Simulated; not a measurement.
Reactions of BrGeH₃O (`[OH][GeH2][Br]`).

Computed with an electronic-structure code on PBE0-D4/def2-TZVP structures; ΔE is electronic, products minus reactants. CCSD(T)/CBS adds triple-zeta CCSD(T) − MP2 to the extrapolated MP2 energy (def2 sets, frozen cores). This one scheme is used for every species. For Br, Ge, Se outer-core shells are correlated without core-valence functions, which leaves a few kJ/mol of doubt a bond. Scalar relativity is left out up to krypton. One conformer a species, not always the lowest.

Q: Order these by ΔE at CCSD(T)/CBS, lowest first. (Estimate.)
A. `[OH][GeH2][Br]` + NH₃ → `[NH2][GeH2][OH]` + HBr
B. `[OH][GeH2][Br]` + `C[SeH]` → `C[Se][GeH2][OH]` + HBr
C. `[OH][GeH2][Br]` + `O[SiH2]O` → `O[SiH2][O][GeH2][OH]` + HBr
D. `[OH][GeH2][Br]` + H₂O → `[OH][GeH2][OH]` + HBr

A: B (+4.8 kcal/mol), C (+7.8 kcal/mol), D (+12.8 kcal/mol), A (+19.1 kcal/mol).

Largest T1 diagnostic: 0.012, for `O[SiH2][O][GeH2][OH]`.

Wall-clock times of runs on species here: PBE0-D4/def2-TZVP vibrational analysis (8 runs), 0.8 to 89 s each. They ran on 2 to 4 threads of various AMD EPYC and Arm Neoverse processors (where recorded). Some shared hosts; development build.
